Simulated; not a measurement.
Results of a calculation; reference values are marked as such.
Task: The mean radii <r> (bohr) of the occupied orbitals of an atom or ion are listed with their occupations. Level of theory: Dirac Kohn-Sham, PBE, spin-unpolarised, spherical densities, point nucleus (a radial shooting solver on a logarithmic mesh with Libxc functionals).

| orbital | occ. | <r> |
|---|---|---|
| 1s1/2 | 2 | 0.01008 |
| 2s1/2 | 2 | 0.04145 |
| 2p1/2 | 2 | 0.03247 |
| 2p3/2 | 4 | 0.04557 |
| 3s1/2 | 2 | 0.1098 |
| 3p1/2 | 2 | 0.1020 |
| 3p3/2 | 4 | 0.1253 |
| 3d3/2 | 4 | 0.1069 |
| 3d5/2 | 6 | 0.1133 |
| 4s1/2 | 2 | 0.2359 |
| 4p1/2 | 2 | 0.2322 |
| 4p3/2 | 4 | 0.2751 |
| 4d3/2 | 4 | 0.2667 |
| 4d5/2 | 6 | 0.2782 |
| 4f5/2 | 6 | 0.2577 |
| 4f7/2 | 8 | 0.2631 |
| 5s1/2 | 2 | 0.4690 |
| 5p1/2 | 2 | 0.4788 |
| 5p3/2 | 4 | 0.5641 |
| 5d3/2 | 4 | 0.5998 |
| 5d5/2 | 6 | 0.6259 |
| 6s1/2 | 2 | 0.9737 |
| 6p1/2 | 2 | 1.050 |
| 5f5/2 | 6 | 0.7449 |
| 5f7/2 | 8 | 0.7635 |
| 6p3/2 | 4 | 1.295 |
| 7s1/2 | 1 | 2.570 |
| 6d3/2 | 4 | 1.794 |
| 6d5/2 | 4 | 1.960 |
| 7p1/2 | 1 | 3.439 |

Name the element and its charge. Open shells, if any, fill j = l - 1/2 first.

Result: Z = 110, darmstadtium, charge 0: Ds in [Rn] 5f14 6d8 7s1 7p1. The 1s radius gives Z: for a bare nucleus <r> = (2 gamma + 1)/(2Z) with gamma = sqrt(1 - (Z/c)^2), 0.009967 bohr for Z = 110, and screening makes it slightly larger (0.01008 here). The occupations add up to 110, and the charge is Z minus that.

Timing: the calculation behind this took 0.33 s of wall time on one thread (processor not recorded).
